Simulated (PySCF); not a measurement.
C4H4Si.
Atom-mapped SMILES: `[CH:1]#[C:2][C:3]#[C:4][SiH3:5]` (hydrogens: H6 on C1; H7, H8, H9 on Si5)

Computed by this run: PBE0-D3(BJ)/def2-TZVP geometry optimisation, gas phase in PySCF 2.14.0; density fitting, grid level 2; the optimiser is geomeTRIC in internal coordinates, started from a GFN2-xTB structure.

Step 0: E = -12080.3085 eV
```
atom  x, y, z in Å  |  force x, y, z in eV/Å
C1      3.2002    0.9446   -0.4423   -0.618  -0.186   0.096
C2      2.0563    0.6066   -0.2685    0.130   0.044  -0.024
C3      0.7669    0.2271   -0.0731   -0.056  -0.022   0.018
C4     -0.3844   -0.1132    0.1045   -0.466  -0.128   0.060
Si5    -2.1341   -0.6284    0.3691    0.856   0.244  -0.123
H6      4.1958    1.2369   -0.5921    0.638   0.189  -0.098
H7     -2.6915    0.1971    1.4436   -0.188   0.155   0.231
H8     -2.8625   -0.4205   -0.8853   -0.221   0.024  -0.247
H9     -2.1333   -2.0441    0.7462   -0.075  -0.320   0.087
```

Question: Estimate the geometry and energy of step 1. (The exact step hangs on the optimiser's Hessian estimate; all steps are aligned on step 0, rigid shifts and turns removed.)

Answer: E = -12080.3302 eV, largest force 0.084 eV/Å
```
atom  x, y, z in Å  |  force x, y, z in eV/Å
C1      3.2060    0.9449   -0.4418    0.078   0.026  -0.013
C2      2.0611    0.6099   -0.2699   -0.031  -0.016   0.012
C3      0.7690    0.2291   -0.0735   -0.014   0.004  -0.010
C4     -0.3845   -0.1096    0.0992   -0.063  -0.031   0.024
Si5    -2.1140   -0.6242    0.3671    0.018   0.019  -0.017
H6      4.2182    1.2418   -0.5940   -0.050  -0.015   0.007
H7     -2.7091    0.1965    1.4506    0.021   0.001  -0.005
H8     -2.8834   -0.4255   -0.8861    0.018   0.002   0.004
H9     -2.1496   -2.0570    0.7505    0.022   0.009  -0.002
```

The energy changes by -0.0217 eV. The first-order estimate −F·Δx gives -0.0455 eV and the mean of the old and new forces, exact on a quadratic surface, -0.0217 eV. The step makes an angle of 52° with the force vector and moves no atom by more than 0.023 Å.

The cost below is that of the whole optimisation. The run took 30 s on one thread, Intel Xeon Platinum 8488C (x86_64), shared host, and the process peaked at 0.73 GiB of memory.
